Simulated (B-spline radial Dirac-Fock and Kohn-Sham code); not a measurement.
**The Os-like isoelectronic sequence (76 electrons), Z = 76 to 88**

Level of theory: Dirac-Fock (average of configuration) total-energy differences with a finite nucleus, the Breit interaction including its frequency dependence, and self-energy and vacuum-polarisation corrections; a radial finite-basis atomic code. Binding energies in eV, tabulated ground configurations. Electron correlation is not included.

```
  ion      configuration   3p3/2      4s  5p1/2     5d  outermost level  NIST ionisation energy
   Os  [Xe] 4f14 5d6 6s2  2473.8   674.3  67.52   9.66        7.49 (6s)                 8.43823
  Ir⁺  [Xe] 4f14 5d7 6s1       ?       ?      ?      ?                ?                       ?
 Pt²⁺      [Xe] 4f14 5d8  2682.4   762.3  98.38  30.45       30.45 (5d)                29 ± 1.6
 Au³⁺      [Xe] 4f14 5d8  2796.6   814.8  119.8  46.11       46.11 (5d)                45 ± 1.7
 Hg⁴⁺      [Xe] 4f14 5d8  2914.8   870.3  143.1  63.47       63.47 (5d)              61.2 ± 0.2
 Tl⁵⁺      [Xe] 4f14 5d8  3036.8   928.8  168.2  82.41       82.41 (5d)                  80 ± 2
 Pb⁶⁺      [Xe] 4f14 5d8  3162.7   990.0  194.9  102.8       102.8 (5d)               100.1 ± 2
 Bi⁷⁺      [Xe] 4f14 5d8  3292.2  1054.0  223.2  124.7       124.7 (5d)               122 ± 2.1
 Po⁸⁺      [Xe] 4f14 5d8  3425.4  1120.7  253.1  147.9       147.9 (5d)             146.1 ± 2.2
 At⁹⁺      [Xe] 4f14 5d8  3562.1  1190.2  284.6  172.4       172.4 (5d)               169 ± 2.2
Rn¹⁰⁺      [Xe] 4f14 5d8  3702.5  1262.3  317.5  198.2       198.2 (5d)               195 ± 2.4
Fr¹¹⁺      [Xe] 4f14 5d8  3846.4  1337.2  352.0  225.4       225.4 (5d)             222.1 ± 2.5
Ra¹²⁺      [Xe] 4f14 5d8  3993.8  1414.7  388.0  253.7       253.7 (5d)                 250 ± 3
```

Question: Fill in the row of Ir⁺.

Answer: 3p3/2 2576.3, 4s 717.0, 5p1/2 82.12, 5d 19.33, outermost 15.67 (6s), NIST 17 ± 0.3 eV.

NIST's values are for the lowest levels; a dash marks a value that is missing or belongs to another shell. Their kind here: measured, semi-empirical, theoretical. Where a p, d or f shell is open in either ion the computed value averages over both j values and all terms, while the table refers to the lowest levels; that difference holds spin-orbit splitting (largest in heavy or highly charged ions), term energies where several electrons share open shells, and correlation, and it can reach 10 % or more.
